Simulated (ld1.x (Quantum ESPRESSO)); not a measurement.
**What one change does to a pseudopotential (Np, TM)**

```
Element                 : neptunium
Generator               : ld1.x (Quantum ESPRESSO) 7.5
Type                    : norm-conserving Troullier–Martins (Kleinman–Bylander form)
Functional              : PBE
Relativity              : scalar-relativistic
Frozen core             : [Xe] 4f14 5d10 6s2
Valence charge          : 13
Reference configuration : 5f4 6p6 6d1 7s2 7p0
Partial waves           : 6p (bound): rc 1.70 bohr; 6d (bound): rc 3.00 bohr; 5f (bound): rc 1.75 bohr; 7s (bound): rc 2.80 bohr
Local potential         : the s channel
Core correction         : a·sin(br)/r model core, default radius (core density twice the valence density)
```

Change: fully relativistic.

Cutoffs: the cutoffs (Ry, on a coarse ladder) from which the occupation-weighted sum of valence levels, in a spherical-Bessel basis at the reference potential, stays within 10 and 1 mRy of its value at 400 Ry; they do not see the model core or the augmentation charge, which bear on the density cutoff. Errors are all-electron minus pseudo energies relative to the spin-unpolarised reference configuration.

Problem. What does the change do?

Solution. The number of tests with a reliable result goes from 7 to 6; of the 6 tests that both files solve, the error grows in 2 and shrinks in 3 by more than 15 % and 0.3 meV (median size 103.9 → 120.8 meV); neither file shows a bound ghost.

| quantity | base | changed |
| --- | --- | --- |
| cutoffs, loose and tight | 90 Ry, 100 Ry | not determined |
| bound ghosts | none | none |
| tests with a reliable result | 7 of 7 | 6 of 7 |
| error for 5f4 6p6 6d1 7s1 7p0, meV [ΔE 6.82 → 6.83 eV] | -4.8 | -0.8 |
| error for 5f4 6p6 6d1 7s0 7p0, meV [ΔE 19.07 → 19.08 eV] | -29 | -19 |
| error for 5f3 6p6 6d2 7s1 7p0, meV [ΔE 10.53 → 10.32 eV] | -179 | -223 |
| error for 5f4 6p6 6d2 7s1 7p0, meV [ΔE 2.11 → 2.10 eV] | -9.9 | -7.4 |
| error for 5f4 6p6 6d0 7s2 7p1, meV [ΔE 1.56 → 1.49 eV] | -272 | -321 |
| error for 5f4 6p6 6d1 7s0 7p1, meV [ΔE 10.94 → 10.85 eV] | -410 | -463 |
| s: phases at 3.23 bohr within 0.05 rad from the reference energy up to (Ry; the scan ends near 5) | 0.3 | 0.2 |

Time and hardware: of two timed runs behind this, the shorter needed 2 s of wall time and the longer 2.6 s, on one thread (processor not recorded).
